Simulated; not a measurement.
Exchange energies: the exact (Fock) value of the Kohn-Sham orbitals and density-functional approximations, as 100 (|E| - |E exact|)/|E exact|, negative where the magnitude is too small. Species: La3+ [Xe]; Ba+ [Xe] 6s1; Sr [Kr] 5s2; Pu34+ [Kr] 4d10 4f14; Au [Xe] 4f14 5d10 6s1. Method: non-relativistic Kohn-Sham, r2SCAN, spin-polarised, spherical densities, point nucleus; meta-GGA in the generalised Kohn-Sham scheme; computed with a radial shooting solver on a logarithmic mesh with Libxc functionals. Every spin shell is full or empty, so the densities are truly spherical. Functionals are evaluated on that one density, not self-consistently.

functional,La3+,Ba+,Sr,Pu34+,Au
exact (hartree),-193.744,-188.988,-101.907,-409.046,-338.172
LDA,-4.64,-4.67,-5.45,-4.00,-3.80
PBE,-0.44,-0.44,-0.43,-0.54,-0.32
PBEsol,-2.19,-2.20,-2.50,-1.97,-1.78
revPBE,-0.31,-0.31,-0.25,-0.41,-0.23
RPBE,-0.27,-0.26,-0.19,-0.38,-0.20
PW86,-0.26,-0.25,-0.01,-0.60,-0.35
OPTX,+1.34,+1.32,+0.90,+1.89,+1.91
AM05,-4.35,-4.37,-5.02,-3.73,-3.60
SOGGA,-2.20,-2.21,-2.52,-1.98,-1.79
G96,+0.35,+0.34,+0.31,+0.30,+0.49
TPSS,-0.35,-0.34,-0.15,-0.61,-0.40

Cost: 5 timed runs behind this took 0.28 to 0.49 s of wall time each (median 0.3 s), on one thread (processor not recorded).
